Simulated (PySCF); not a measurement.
# A small calculation by hand: oscillator strength and radiative lifetime

C3H2F2O2, SMILES FC1(OC(=C)O1)F.

Geometry optimised at TPSSh-D3(BJ)/def2-SVP. This is a generated structure with no PubChem entry under its InChIKey; it may be hypothetical.

TDDFT-PBE0/def2-SVPD (PySCF 2.14.0) puts the first singlet state with f over 0.02 at 7.15 eV (vertical), with the transition dipole (0.000, -0.357, 0.000) in atomic units.

**Question.** Find the oscillator strength, the wavelength and the radiative lifetime that this transition would have in vacuum if emission retraced absorption.

**Answer.** 
|μ|² = 0.1274 au, so |μ| = 0.91 D. ΔE = 7.15/27.211 = 0.2628 hartree. f = (2/3) ΔE |μ|² = 0.022 (the program prints 0.022).
λ = 1239.84/7.15 = 173 nm; ν = 57669 cm⁻¹.
Einstein's coefficient A = 0.6670 ν² f s⁻¹ (ν in cm⁻¹) = 5.0e7 s⁻¹, so τ = 1/A = 20 ns. This state is S1. The figure is the radiative limit of this one transition; relaxation, internal conversion, crossing to triplets and a medium change what is measured.
